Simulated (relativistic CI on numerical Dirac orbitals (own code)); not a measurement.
Inner-shell lines of Rg XCV

Method of calculation: Dirac-Coulomb-Breit CI, orbitals from a KLI potential per configuration, a model potential for QED, unscaled Slater integrals (own radial code, finite nucleus).

Configurations in the expansion (outside the closed core 2s2 2p6): 1s²3s²3p⁵, 1s3s²3p⁶, 1s3s²3p⁵4p, 1s3s3p⁶4p, 1s²3s3p⁶. Levels of other configurations are missing.

The table holds the strongest lines. The upper levels have an inner-shell vacancy. Auger decay, open to those above the ionisation limit, is not computed, and radiative decays to configurations outside the model are missing too. Absolute energies can be off by a few tenths of a per cent, so close lines can change order. LS names give the leading component, which can be well under half, for lower levels too. Brackets number the levels in order of energy.

```
    λ (Å)                  Upper                 Lower   A (s⁻¹)  gA (s⁻¹)
0.0697625     1s3s²3p⁶ ²S1/2 [4]  1s²3s²3p⁵ ²P°1/2 [2]  1.64e+16  3.28e+16
0.0686804     1s3s²3p⁶ ²S1/2 [4]  1s²3s²3p⁵ ²P°3/2 [1]  3.62e+16  7.23e+16
0.0665139   1s3s²3p⁵4p ²D5/2 [5]  1s²3s²3p⁵ ²P°3/2 [1]  3.71e+15  2.23e+16
0.0665117   1s3s²3p⁵4p ⁴P3/2 [6]  1s²3s²3p⁵ ²P°3/2 [1]  2.89e+15  1.16e+16
0.0665071   1s3s²3p⁵4p ²P1/2 [7]  1s²3s²3p⁵ ²P°3/2 [1]  3.78e+15  7.56e+15
 0.066506  1s3s3p⁶4p ⁴P°3/2 [19]    1s²3s3p⁶ ²S1/2 [3]  3.72e+15  1.49e+16
0.0664804  1s3s²3p⁵4p ⁴D3/2 [16]  1s²3s²3p⁵ ²P°1/2 [2]  3.71e+15  1.49e+16
0.0664663  1s3s3p⁶4p ²P°1/2 [21]    1s²3s3p⁶ ²S1/2 [3]  2.47e+15  4.93e+15
 0.066454  1s3s²3p⁵4p ⁴D1/2 [18]  1s²3s²3p⁵ ²P°1/2 [2]  3.45e+15  6.89e+15
 0.066112  1s3s²3p⁵4p ²P3/2 [10]  1s²3s²3p⁵ ²P°3/2 [1]  4.30e+15  1.72e+16
0.0661097  1s3s²3p⁵4p ⁴P5/2 [11]  1s²3s²3p⁵ ²P°3/2 [1]  3.74e+15  2.24e+16
0.0661079  1s3s²3p⁵4p ²P1/2 [12]  1s²3s²3p⁵ ²P°3/2 [1]  7.31e+15  1.46e+16
0.0661047  1s3s²3p⁵4p ²D5/2 [13]  1s²3s²3p⁵ ²P°3/2 [1]  5.91e+15  3.55e+16
0.0661023  1s3s²3p⁵4p ²P3/2 [14]  1s²3s²3p⁵ ²P°3/2 [1]  5.39e+15  2.16e+16
0.0661016  1s3s3p⁶4p ²P°3/2 [27]    1s²3s3p⁶ ²S1/2 [3]  6.05e+15  2.42e+16
0.0660994  1s3s3p⁶4p ²P°1/2 [28]    1s²3s3p⁶ ²S1/2 [3]  9.66e+15  1.93e+16
0.0660763  1s3s²3p⁵4p ²D3/2 [23]  1s²3s²3p⁵ ²P°1/2 [2]  5.20e+15  2.08e+16
0.0660752  1s3s²3p⁵4p ²P1/2 [24]  1s²3s²3p⁵ ²P°1/2 [2]  9.67e+15  1.93e+16
0.0660659  1s3s3p⁶4p ²P°3/2 [29]    1s²3s3p⁶ ²S1/2 [3]  3.64e+15  1.46e+16
0.0660562  1s3s²3p⁵4p ²D3/2 [25]  1s²3s²3p⁵ ²P°1/2 [2]  4.47e+15  1.79e+16
```

The calculation behind this needed 0.26 s of wall time on one thread (processor not recorded).
